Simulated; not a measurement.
GaCl2(tBu) (C4H9Cl2Ga). Charge 0, multiplicity 1. Geometry PBE0-D4/def2-SVP.

| atom | x (Å) | y (Å) | z (Å) |
| --- | --- | --- | --- |
| Ga1 | -0.842 | -0.529 | 1.620 |
| Cl2 | -1.843 | -2.413 | 1.909 |
| Cl3 | -0.887 | 0.770 | 3.337 |
| C4 | 0.037 | 0.005 | -0.073 |
| C5 | -0.744 | 1.195 | -0.635 |
| C6 | 0.017 | -1.167 | -1.049 |
| C7 | 1.472 | 0.422 | 0.253 |
| H8 | -0.264 | 1.548 | -1.567 |
| H9 | -1.784 | 0.930 | -0.887 |
| H10 | -0.768 | 2.046 | 0.064 |
| H11 | -1.007 | -1.500 | -1.279 |
| H12 | 0.567 | -2.039 | -0.662 |
| H13 | 0.492 | -0.871 | -2.001 |
| H14 | 2.068 | -0.414 | 0.652 |
| H15 | 1.510 | 1.245 | 0.985 |
| H16 | 1.976 | 0.773 | -0.666 |

Task: Estimate the orbital energies around the gap (eV) with PBE-D4/def2-SVP, PBE0-D4/def2-SVP, PBE0-D4/def2-TZVPD, CAM-B3LYP-D4/def2-TZVP, ωB97M-V/def2-TZVP.

Result: 
| orbital | PBE-D4/def2-SVP | PBE0-D4/def2-SVP | PBE0-D4/def2-TZVPD | CAM-B3LYP-D4/def2-TZVP | ωB97M-V/def2-TZVP |
| --- | --- | --- | --- | --- | --- |
| HOMO−5 | -8.43 | -9.87 | -9.93 | -11.34 | -12.22 |
| HOMO−4 | -7.88 | -9.36 | -9.51 | -10.90 | -11.84 |
| HOMO−3 | -7.81 | -9.32 | -9.47 | -10.87 | -11.82 |
| HOMO−2 | -7.42 | -8.89 | -9.08 | -10.42 | -11.34 |
| HOMO−1 | -7.20 | -8.67 | -8.86 | -10.19 | -11.11 |
| HOMO | -6.59 | -7.79 | -7.87 | -9.14 | -9.95 |
| LUMO | -1.78 | -1.03 | -1.22 | -0.26 | 0.53 |
| LUMO+1 | -1.54 | -0.65 | -1.04 | 0.12 | 0.99 |
| LUMO+2 | 0.63 | 1.48 | 0.09 | 1.69 | 2.37 |
| LUMO+3 | 1.01 | 1.84 | 0.58 | 2.38 | 3.06 |
| LUMO+4 | 2.05 | 2.96 | 0.95 | 3.15 | 3.80 |
| LUMO+5 | 2.29 | 3.23 | 1.05 | 3.16 | 3.83 |

Wall time of the runs with 16 atoms in the input: PBE-D4/def2-SVP single point, 5.5 s; PBE0-D4/def2-SVP single point, 9.5 s; CAM-B3LYP-D4/def2-TZVP single point, 22 s; PBE0-D4/def2-TZVPD single point, 30 s; wB97M-V/def2-TZVP single point, 41 s. They ran on 4 threads of Intel Xeon at 2.5 GHz. Launch command: `dft run in.yaml --threads 4 --pin off --events-out ev --progress --plain --max-ram 4787MiB`. Each time covers all that its run computed. The hosts were shared, so the times are rough. The program was a development build.
